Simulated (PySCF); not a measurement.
## Stretching ThO

Set-up: basis Th ANO-RCC-VDZP, O ANO-RCC-VDZP; spin-free X2C with a Gaussian nucleus; PySCF 2.14. Energies in eV from Th (6d2 7s2) + O in their ground configurations at the same level. State: singlet, about 0.4 electrons in the 5f shell (Mulliken).

```
R (Å)      LDA
1.611   -8.241
1.686   -9.475
1.761  -10.154
1.817  -10.392
1.873  -10.454
1.929  -10.379
2.004  -10.119
2.098   -9.618
2.210   -8.864
2.360   -7.756
```

**Question.** Put a parabola through the three lowest points of the LDA curve and estimate Re, k and ωe (reduced mass 14.96 u; 1 eV/Å² = 0.16022 mdyn/Å; ωe = 1302.8·√(k/μ) cm⁻¹).

**Answer.** Through R = 1.817, 1.873, 1.929 Å the second-order coefficient is 21.8 eV/Å², so Re ≈ 1.870 Å, k ≈ 7.00 mdyn/Å and ωe ≈ 891 cm⁻¹. A polynomial fit of higher order to the unrounded LDA energies gives Re = 1.868 Å, k = 7.09 mdyn/Å, ωe = 897 cm⁻¹; anharmonicity and rounding make the difference.

The higher-order fit for each curve: LDA: Re = 1.868 Å, ωe = 897 cm⁻¹, De = 10.45 eV.

⟨S²⟩ of the unrestricted solution departs from its pure value on part of the curve, where spin states mix. These are scalar-relativistic numbers at best; spin–orbit coupling would shift them, the dissociation energy most.
